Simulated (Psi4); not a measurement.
Input for Psi4:
```
memory 2 GB

molecule {
0 2
I     0.00000000    0.00000000    0.00000000
}

set {
  basis sto-3g
  reference uks
  scf_type pk
}

energy('cam-b3lyp')
print_variables()
```

Q: What total energy does CAM-B3LYP/STO-3G (Psi4) give?

A: -6853.025768 Ha

Q: Predict the number of basis functions from CAM-B3LYP/STO-3G.

A: 27

Q: Give the <S^2> at the level CAM-B3LYP/STO-3G.

A: 0.750

These values belong to the state on which the SCF converged, which isn't shown to be the lowest.
